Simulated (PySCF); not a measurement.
In(F)2(Cl)(HOMe) (CH₄ClF₂InO), SMILES OC.[F][In]([Cl])[F] (of its parts, which are bonded in the computed structure), neutral, multiplicity 1.

The structure is a stationary point at PBE0-D3(BJ)/def2-SVP. The structure was generated by enumeration; whether it is a known compound was not checked. The def2 effective core potentials stand for the cores of In; spin–orbit coupling is left out.

Vertical ionisation energy (IE) and electron affinity (EA) in eV. Rows of orbital energies are one-electron estimates. Where ΔSCF, EOM or ADC give a negative EA the extra electron is unbound and the value depends on the basis.

| level | IE | EA |
|---|---|---|
| −ε(HOMO), −ε(LUMO), PBE0/def2-TZVP (PySCF) | 9.23 | 2.26 |
| −ε(HOMO), −ε(LUMO), PBE/def2-TZVP (PySCF) | 7.76 | 3.19 |
